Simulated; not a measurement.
Ga20+, 11 electrons, occupied as [Ne] 3s1 (the NIST ground configuration).

All-electron calculation, scalar-relativistic Kohn-Sham, LDA (Slater exchange, Perdew-Wang correlation), spin-polarised, spherical densities, point nucleus; open shells are filled with parallel spins first. Program: a radial shooting solver on a logarithmic mesh with Libxc functionals.

Energy parts (eV):
total: -46558.668
kinetic: 47444.050
electron-nucleus: -101276.213
Hartree: 8581.262
exchange-correlation: -1307.767

Orbitals (lengths in bohr, moments of r in powers of bohr; r(90%) holds 90 % of the orbital's charge):
orbital  occ.  eigenvalue (eV)     <r^2>  r(90%)      <r>
1s up       1        -11048.85  0.003183  0.0869  0.04864
1s down     1        -11047.47  0.003183  0.0869  0.04865
2s up       1        -2055.853   0.05416   0.331   0.2146
2s down     1        -2054.267   0.05406   0.330   0.2145
2p up       3        -1901.987   0.04268   0.304   0.1871
2p down     3        -1900.561   0.04260   0.304   0.1870
3s up       1        -791.0369    0.3231   0.773   0.5335
3s down     0        -780.9165    0.3234   0.774   0.5334
3p up       0        -743.2476    0.3115   0.768   0.5203
3p down     0        -733.5352    0.3113   0.769   0.5198
4s up       0        -413.0274     1.120    1.40   0.9977
4s down     0        -409.2754     1.137    1.41    1.006

The highest occupied level is 3s up at -791.04 eV. Spin moment in Bohr magnetons: 1. For comparison, the ionisation energy in NIST's Atomic Spectra Database is 807.31 eV (semi-empirical). In exact Kohn-Sham theory the highest level is minus the ionisation energy, but local and semilocal functionals leave it too shallow, through self-interaction and a potential that decays too fast; potentials with the right tail come closer. Summed over all electrons, <r^2> = 0.6936 bohr^2, which gives a Langevin (diamagnetic) susceptibility term of -0.549 x 10^-6 cm^3/mol. The density falls to 0.001 e/bohr^3 at r = 1.20 bohr.

Cost: the calculation behind this took 0.11 s of wall time on one thread (processor not recorded).
